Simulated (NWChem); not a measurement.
Isomers of C3H4F2O, each optimised at B3LYP/6-31G* with NWChem, gas phase unless a solvent is named. Flexible species stand in one conformer each, which need not be the lowest. Pople sets run with spherical d functions. Relative energies count from the lowest isomer at each level and are electronic, without zero-point energy, on those geometries.

A: O=CCC(F)F
B: CC(=O)C(F)F
C: FC1(F)COC1
D: FC1([C@H](C1)O)F

```
quantity                                                          A     B     C     D
-------------------------------------------------------------  ----  ----  ----  ----
relative energy, BLYP/def2-SVP (kcal/mol)                       2.4   0.0  25.0  30.3
relative energy, Hartree-Fock/def2-SVP (kcal/mol)               0.6   0.0  25.2  31.7
SMD solvation free energy in toluene, B3LYP/6-31G* (kcal/mol)  -4.6  -3.5  -2.7  -3.6
```
